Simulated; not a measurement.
Reaction (formal hydrolysis of the Al–Si bond): `[CH3][AlH][SiH2][SbH2]` + H₂O → `[CH3][AlH][OH]` + `[SiH3][SbH2]`

Computed with an electronic-structure code on PBE0-D4/def2-TZVP structures; ΔE is electronic, products minus reactants. CCSD(T)/CBS is the MP2 limit (def2-TZVPP, def2-QZVPP) plus CCSD(T) − MP2 in def2-TZVPP, frozen cores. This one scheme is used for every species. Functionals use def2-TZVPP. HSE06 is defined as in plane-wave codes. Elements past krypton have def2 core potentials. For Sb outer-core shells are correlated without core-valence functions, which leaves a few kJ/mol of doubt a bond. Each species was taken in one conformer, which may not be the lowest.

`[CH3][AlH][SiH2][SbH2]`:

Cartesian coordinates in Å:
```
C 1.923 0.266 -0.459
Al 0.329 -0.866 -0.475
Si -1.247 -0.752 1.348
Sb -2.241 0.967 -0.366
H 2.177 0.621 -1.461
H 1.800 1.135 0.191
H 2.782 -0.303 -0.086
H 0.009 -1.971 -1.573
H -2.326 -1.751 1.576
H -1.037 0.035 2.593
H -0.994 0.446 -1.497
H -1.175 2.173 0.208
```

H₂O:

Cartesian coordinates in Å:
```
O -0.378 -0.045 -0.079
H 0.086 0.774 0.105
H 0.292 -0.729 -0.026
```

`[CH3][AlH][OH]`:

Z-matrix (Å, degrees):
```
C
Al 1 1.941
H 1 1.092 2 111.9
H 1 1.095 2 111.0 3 120.7
H 1 1.095 2 111.2 3 -121.1
O 2 1.701 1 117.6 3 -3.3
H 2 1.589 1 124.2 3 176.8
H 6 0.956 2 122.5 1 -179.8
```

`[SiH3][SbH2]`:

Cartesian coordinates in Å:
```
Si -0.109 -0.843 0.429
Sb -0.700 1.462 -0.553
H -0.926 -1.877 -0.259
H -0.458 -0.848 1.874
H 1.330 -1.181 0.276
H 0.198 1.123 -1.966
H 0.664 2.164 0.199
```

| level | ΔE (eV) |
| --- | --- |
| BLYP-D4 | -1.25 |
| B97M-V | -1.21 |
| HSE06-D4 | -0.99 |
| BHLYP-D4 | -1.34 |
| PBE-QIDH | -1.15 |
| revPBE | -1.08 |
| HF/def2-TZVPP | -1.68 |
| HF/CBS(def2) | -1.69 |

Q: What does CCSD(T)/CBS give? (An estimate is asked.)

A: the program gave: -1.16 eV. The listed levels differ from it by -0.09, -0.05, 0.17, -0.18, 0.01, 0.08, -0.52, -0.53 eV.

Largest T1 diagnostic among the species: 0.014.

From PBE to PBE0 (25 % exact exchange), in def2-TZVPP and without D4, ΔE moves by −0.05 eV. In def2-TZVPP, CCSD(T) changes the Hartree–Fock value by +0.47 eV (the triples alone add +0.08 eV) and MP2 changes it by +0.42 eV. At CCSD(T), def2-SVP lies −0.17 eV from the extrapolated value and def2-TZVPP −0.05 eV.

CCSD(T)/CBS has its own doubt, a few kJ/mol and more with outer-core shells, so smaller differences from it don't rank the levels.

Wall times of runs on species here (3 to 12 atoms): CCSD(T)/def2-SVP single point (4 runs), 0.15 to 8 s each on 2 to 4 threads; PBE0-D4/def2-TZVPP single point (4 runs), 0.2 to 4.4 s each on 2 to 4 threads; CCSD(T)/def2-QZVPP single point (2 runs), 1.4 to 6.5 s each on 2 threads, plus one NVIDIA H100 GPU for one of the runs; B97M-V/def2-TZVPP single point (4 runs), 0.55 to 13 s each on 2 to 4 threads; MP2/def2-QZVPP single point (2 runs), 18 to 32 s each on 2 to 4 threads; PBE0-D4/def2-TZVP vibrational analysis (4 runs), 0.8 s to 3.7 min each on 2 to 4 threads. The processor was Arm Neoverse V1 (where recorded). Some hosts and some GPUs were shared, so the times are rough. The program was a development build.
